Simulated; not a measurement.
Values are calculated unless marked as measured or tabulated.
All-electron atom: Cm V in [Rn] 5f6.

Code: a radial shooting solver on a logarithmic mesh with Libxc functionals. Model: Dirac Kohn-Sham, PBE, spin-unpolarised, spherical densities, finite nucleus; open shells fill j = l - 1/2 first; Fermi nuclear charge, rms radius 5.8153 fm.

Energy parts (hartree):
part                       energy
total                 -31336.7200
kinetic                39258.0399
electron-nucleus      -81547.9059
Hartree                11469.9774
exchange-correlation    -516.8315

Orbitals (lengths in bohr, moments of r in powers of bohr):
| orbital | occ. | eigenvalue (hartree) | <r^4> | small-component weight |
|---|---|---|---|---|
| 1s1/2 | 2 | -4718.677 | 1.560e-07 | 1.41e-01 |
| 2s1/2 | 2 | -897.1470 | 0.00002069 | 3.34e-02 |
| 2p1/2 | 2 | -867.5391 | 0.00001164 | 3.37e-02 |
| 2p3/2 | 4 | -693.3853 | 0.00002369 | 2.79e-02 |
| 3s1/2 | 2 | -230.7681 | 0.0007344 | 1.16e-02 |
| 3p1/2 | 2 | -217.0149 | 0.0006163 | 1.15e-02 |
| 3p3/2 | 4 | -176.4414 | 0.001033 | 9.85e-03 |
| 3d3/2 | 4 | -154.5668 | 0.0006461 | 9.74e-03 |
| 3d5/2 | 6 | -146.5381 | 0.0007469 | 9.33e-03 |
| 4s1/2 | 2 | -61.44142 | 0.01458 | 4.27e-03 |
| 4p1/2 | 2 | -55.11018 | 0.01465 | 4.17e-03 |
| 4p3/2 | 4 | -44.30442 | 0.02326 | 3.52e-03 |
| 4d3/2 | 4 | -34.21610 | 0.02379 | 3.30e-03 |
| 4d5/2 | 6 | -32.25775 | 0.02695 | 3.15e-03 |
| 4f5/2 | 6 | -18.97658 | 0.02666 | 2.81e-03 |
| 4f7/2 | 8 | -18.44779 | 0.02830 | 2.75e-03 |
| 5s1/2 | 2 | -15.13294 | 0.2485 | 1.43e-03 |
| 5p1/2 | 2 | -12.58475 | 0.2915 | 1.33e-03 |
| 5p3/2 | 4 | -9.89181 | 0.4664 | 1.10e-03 |
| 5d3/2 | 4 | -6.13835 | 0.7432 | 8.97e-04 |
| 5d5/2 | 6 | -5.73447 | 0.8524 | 8.46e-04 |
| 5f5/2 | 6 | -1.70169 | 4.484 | 4.51e-04 |
| 5f7/2 | 0 | -1.64587 | 4.932 | 4.33e-04 |
| 6s1/2 | 2 | -3.45503 | 5.441 | 3.65e-04 |
| 6p1/2 | 2 | -2.67644 | 8.147 | 3.01e-04 |
| 6p3/2 | 4 | -2.19820 | 13.81 | 2.32e-04 |

The highest occupied level is 5f5/2 at -46.305 eV. The density falls to 0.001 e/bohr^3 at r = 3.30 bohr. For comparison, the ionisation energy in NIST's Atomic Spectra Database is 51 eV (theoretical). In exact Kohn-Sham theory the highest level is minus the ionisation energy, but local and semilocal functionals leave it too shallow, through self-interaction and a potential that decays too fast; potentials with the right tail come closer. The electron density at the nucleus is 8.671e+06 e/bohr^3. Summed over all electrons, <r^2> = 46.10 bohr^2, which gives a Langevin (diamagnetic) susceptibility term of -36.5 x 10^-6 cm^3/mol.

Beside tabulated values, note that spin-unpolarised runs miss the spin-polarisation part of the exchange energy of open shells.

Cost: the calculation behind this took 0.18 s of wall time on one thread (processor not recorded).
